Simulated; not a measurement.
Consider the redistribution: `C[SiH](N)[SeH]` + `OCO[SiH2]F` → `F[SiH2]OC[SeH]` + `C[SiH](N)O`.

Computed with an electronic-structure code on PBE0-D4/def2-TZVP structures; ΔE is electronic, products minus reactants. CBS: MP2 limit from def2 TZ/QZ plus the TZ coupled-cluster correction, frozen cores. Functionals use def2-TZVPP. For Se outer-core shells are correlated without core-valence functions, which leaves a few kJ/mol of doubt a bond. Scalar relativity is left out up to krypton. One conformer a species, not always the lowest.

(1) Is it downhill or uphill in electronic energy at CCSD(T)/CBS, and by how much? (Estimate.)

(2) What do these levels give: r2SCAN-D4, PBE0-D4, ωB97M-V, B2PLYP, PBE, HF/def2-TZVPP, MP2/def2-TZVPP, CCSD/def2-TZVPP, HF/def2-QZVPP, MP2/def2-QZVPP, HF/CBS(def2), MP2/CBS(def2)? (An estimate is asked.)

Largest T1 diagnostic among the species: 0.012.

## Answers

(1) The calculation gave: Downhill: ΔE = -50.4 kJ/mol.

(2) Computed: r2SCAN-D4 -46.9, PBE0-D4 -39.9, ωB97M-V -47.5, B2PLYP -51.0, PBE -41.1, HF/def2-TZVPP -41.9, MP2/def2-TZVPP -53.4, CCSD/def2-TZVPP -49.6, HF/def2-QZVPP -43.4, MP2/def2-QZVPP -54.0, HF/CBS(def2) -43.6, MP2/CBS(def2) -53.5 kJ/mol.

In def2-TZVPP, CCSD(T) changes the Hartree–Fock value by −8.4 kJ/mol (the triples alone add −0.6 kJ/mol) and MP2 changes it by −11.5 kJ/mol.

Wall times of runs on species here (10 to 11 atoms): PBE0-D4/def2-TZVPP single point (4 runs), 2.2 to 3.5 s each; CCSD(T)/def2-TZVPP single point (4 runs), 2 to 2.7 min each. They ran on 2 to 4 threads of various Arm Neoverse and Intel Xeon processors (where recorded). Some hosts were shared with other jobs. The program was a development build.
